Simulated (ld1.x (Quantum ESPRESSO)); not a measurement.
Scattering properties, TM potential for francium

* Element: francium (Fr)
* Generator: ld1.x (Quantum ESPRESSO) 7.5
* Type: norm-conserving Troullier–Martins (Kleinman–Bylander form)
* Functional: Wu–Cohen
* Relativity: scalar-relativistic
* Frozen core: [Xe] 4f14 5d10
* Valence charge: 9
* Reference configuration: 6s2 6p6 6d0.5 7s0.5 7p0
* Partial waves: 6s (bound): rc 2.55 bohr; 6p (bound): rc 3.65 bohr; 6d (bound): rc 4.20 bohr
* Local potential: the d channel
* Core correction: Bessel-smoothed model core inside 1.85 bohr

Occupied shells without a wave of their own: 7s. They enter only through the test configuration that unscreens the potential, and ld1.x also counts them in the model core charge.

The phase is arctan(r·u′/u) with u = r·R(r), unwrapped; energies in Ry, scanned from -4 to 5 Ry. A pole is an energy at which the radial function vanishes at the test radius. The pseudo phase is shifted by a multiple of π to meet the all-electron one at the reference energy, and phase errors are pseudo minus all-electron; the curves can meet again beyond the range given. Levels narrower than the energy grid can be missing from the lists of poles.

Q: For each channel, where are the poles, and over which energies does the pseudopotential scatter like the atom?

A:

```tsv
channel	radius (bohr)	reference energy (Ry)	poles, all-electron	poles, pseudo	unbroken range about the reference energy with phases within 0.05 rad	phase error 1 Ry above the reference energy (rad)
s	4.55	-2.12	-2.12, 0.64, 3.83	-2.12, 0.44, 2.50	below -0.4	-0.001
p	4.55	-0.93	-0.89, 1.42, 4.87	-0.89, 1.32, 4.29	below 0.1	-0.028
d	4.55	-0.03	0.40, 2.77	0.40, 2.63	below 1.2	-0.014
```

ld1.x takes every shell without a wave as core, so the model core holds the 7s electrons as well and exchange and correlation see them twice. This cancels in the reference configuration, but the file is broken for other ones, and its errors say nothing about a proper core correction.

Phases in the p channel:

| E (Ry) | all-electron | pseudo |
| --- | --- | --- |
| -4.00 | 1.457 | 1.457 |
| -3.76 | 1.453 | 1.453 |
| -3.52 | 1.449 | 1.449 |
| -3.28 | 1.444 | 1.444 |
| -3.04 | 1.439 | 1.439 |
| -2.80 | 1.432 | 1.432 |
| -2.56 | 1.425 | 1.425 |
| -2.32 | 1.416 | 1.416 |
| -2.08 | 1.406 | 1.406 |
| -1.84 | 1.392 | 1.392 |
| -1.60 | 1.373 | 1.373 |
| -1.36 | 1.343 | 1.343 |
| -1.12 | 1.262 | 1.262 |
| -0.88 | -1.592 | -1.592 |
| -0.64 | -1.783 | -1.784 |
| -0.40 | -1.863 | -1.865 |
| -0.16 | -1.980 | -1.986 |
| 0.08 | -2.253 | -2.282 |
| 0.32 | -3.215 | -3.346 |
| 0.56 | -4.215 | -4.273 |
| 0.80 | -4.499 | -4.529 |
| 1.04 | -4.616 | -4.638 |
| 1.28 | -4.683 | -4.704 |
| 1.52 | -4.732 | -4.755 |
| 1.76 | -4.774 | -4.805 |
| 2.00 | -4.819 | -4.866 |
| 2.24 | -4.877 | -4.968 |
| 2.48 | -4.973 | -5.229 |
| 2.72 | -5.200 | -6.475 |
| 2.96 | -6.158 | -7.443 |
| 3.20 | -7.325 | -7.650 |
| 3.44 | -7.596 | -7.734 |
| 3.68 | -7.698 | -7.782 |
| 3.92 | -7.753 | -7.815 |
| 4.16 | -7.788 | -7.841 |
| 4.40 | -7.815 | -7.865 |
| 4.64 | -7.836 | -7.887 |
| 4.88 | -7.854 | -7.912 |

The run behind this needed 5.5 s of wall time on one thread (processor not recorded).
